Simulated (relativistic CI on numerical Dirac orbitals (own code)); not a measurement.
Calculated at this level of theory: Dirac-Coulomb-Breit CI, KLI orbitals optimised for each configuration, model QED, unscaled Slater integrals (own radial code, finite nucleus).

The strongest absorption lines from the ground level of an ion, among the configurations computed and to levels below about 3970 eV (vacuum wavelength in Å, gf): 3.2471 (0.11), 3.2565 (0.82), 3.2579 (0.6), 3.2644 (0.41), 3.2679 (0.088), 14.656 (1.9), 15.368 (1.3), 15.906 (0.12).

(1) Which ion is it?
A. Db LXXXI
B. Es LXXIII
C. Es LXXVII
D. Es LXXV

Results:

(1) D. Es LXXV has 25 electrons and the ground level 3s2 3p6 3d7 4F_9/2; the strongest line goes to 3s2 3p5 3d8 2F°_7/2. The pattern of lines fixes the number of electrons, and along that sequence the line energies rise steadily with the charge (about as its square where n changes within one kind of shell, about linearly where n is kept but much faster in heavy ions where fine structure, which grows about as Z⁴, sets the gap, and irregularly where shells cross), which fixes Z. Configurations outside the model, such as inner-shell arrays, can give stronger lines. At this charge energies of transitions that change n are usually good to better than 1 %, and those within a shell (Δn = 0) to a few per cent.

LS names give the leading component of a level, which can be under half, so a name can repeat, a term be missing and a line seem to break the LS rules.

Run time: the run behind this took 1.6 s of wall time on one thread (processor not recorded).
